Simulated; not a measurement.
Reactions of `C[Si](N)(F)Cl`.

Program: an electronic-structure code. Geometries: PBE0-D4/def2-TZVP. ΔE: electronic, gas phase. CBS: MP2 limit from def2 TZ/QZ plus the TZ coupled-cluster correction, frozen cores. This one scheme is used for every species. DFT in def2-TZVPP. Elements past krypton have def2 core potentials. For Br, Ge, Mo, Te outer-core shells are correlated without core-valence functions, which leaves a few kJ/mol of doubt a bond. Scalar relativity is left out up to krypton. One conformer a species, not always the lowest.

```tsv
reaction	CCSD(T)/CBS(def2) (kcal/mol)
`C[Si](N)(F)Cl` + `BN` → `N[Si](N)(F)Cl` + `BC`	?
`C[Si](N)(F)Cl` + `FC1O[SiH2]1` → `C[Si](F)(F)Cl` + `NC1O[SiH2]1`	-25.7
`C[Si](N)(F)Cl` + `O[Si](F)(Cl)Br` → `C[Si](N)(O)Cl` + `F[Si](F)(Cl)Br`	1.9
`C[Si](N)(F)Cl` + `[NH2][Al]([OH])[Br]` → `N[Si](F)(Cl)Br` + `[CH3][Al]([NH2])[OH]`	19.1
`C[Si](N)(F)Cl` + `[BH2][GeH]([CH3])[NH2]` → `B[Si](C)(F)Cl` + `[CH3][GeH]([NH2])[NH2]`	15.5
`C[Si](N)(F)Cl` + `[CH3][Mo]([CH3])(=[O])=[O]` → `C[Si](C)(N)F` + `[CH3][Mo](=[O])(=[O])[Cl]`	-11.3
`C[Si](N)(F)Cl` + `[SiH3]OC1CO1` → `N[Si](F)([SiH3])Cl` + `COC1CO1`	46.3
`C[Si](N)(F)Cl` + `[AlH2][O]B[SiH2][SiH3]` → `C[Si](F)(Cl)[O][AlH2]` + `NB[SiH2][SiH3]`	-19.2
`C[Si](N)(F)Cl` + `N#C[SiH](F)F` → `C[Si](F)(Cl)C#N` + `N[SiH](F)F`	?
`C[Si](N)(F)Cl` + `B[TeH]` → `CB[TeH]` + `N[SiH](F)Cl`	?
```

(1) Fill in the missing values. (An estimate is asked.)

Largest T1 diagnostic: 0.025, for `[CH3][Mo]([CH3])(=[O])=[O]`, so its coupled-cluster energy is less sure.

## Answers

(1) The calculation gave: `C[Si](N)(F)Cl` + `BN` → `N[Si](N)(F)Cl` + `BC`: +18.1 kcal/mol; `C[Si](N)(F)Cl` + `N#C[SiH](F)F` → `C[Si](F)(Cl)C#N` + `N[SiH](F)F`: -2.4 kcal/mol; `C[Si](N)(F)Cl` + `B[TeH]` → `CB[TeH]` + `N[SiH](F)Cl`: +1.5 kcal/mol.

Wall times of runs on species here (5 to 13 atoms): PBE0-D4/def2-TZVPP single point (31 runs), 0.65 to 11 s each on 2 to 4 threads; PBE0-D4/def2-TZVP vibrational analysis (24 runs), 9 s to 4.3 min each on 2 to 4 threads, plus one NVIDIA H100 GPU for one of the runs. They ran on various AMD EPYC, Arm Neoverse and Intel Xeon processors (where recorded). Some hosts and some GPUs were shared, and the program was a development build.
